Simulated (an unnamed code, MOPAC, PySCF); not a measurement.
Isomers of CH5NSi2. Gas-phase values, no solvent. One relaxed conformer stands for each flexible species; it need not be the lowest. Strings in code marks are SMILES.

Quantity: vertical ionisation energy (energy after one electron is removed minus that of the parent at the parent's geometry), in eV. The restricted reference of `[SiH2]=CN=[SiH2]`, `N=C=[SiH][SiH3]`, `C=N[SiH]=[SiH2]` and `N[SiH]=C=[SiH2]` is unstable towards unrestricted orbitals.

Level 1: B3LYP-D3(BJ)/def2-TZVP (PySCF)
Level 2: PBE-D3(BJ)/def2-TZVP // B3LYP-D3(BJ)/def2-TZVP (PySCF)
Level 3: minus the HOMO energy of PM7 // B3LYP-D3(BJ)/def2-TZVP (MOPAC)
Level 4: HF/cc-pVTZ // B3LYP-D3(BJ)/def2-TZVP (unnamed code)

```tsv
species	level 1	level 2	level 3	level 4
`N[SiH]=C=[SiH2]`	7.58	7.60	8.61	6.14
`C=[SiH]N=[SiH2]` (C–Si–N–Si torsion 32°)	7.51	7.60	8.75	5.90
`[H]/N=[SiH]\C=[SiH2]` (N–Si–C–Si torsion 180°)	8.50	8.53	9.59	6.85
`C1=[SiH][SiH2]N1`	7.59	7.60	8.13	6.22
`[SiH2]=CN=[SiH2]` (Si–C–N–Si torsion 180°)	7.20	7.31	8.14	5.73
`C=N[SiH]=[SiH2]` (C–N–Si–Si torsion 168°)	7.74	7.78	8.21	6.39
`N=C=[SiH][SiH3]`	8.09	8.04	8.39	6.88
```
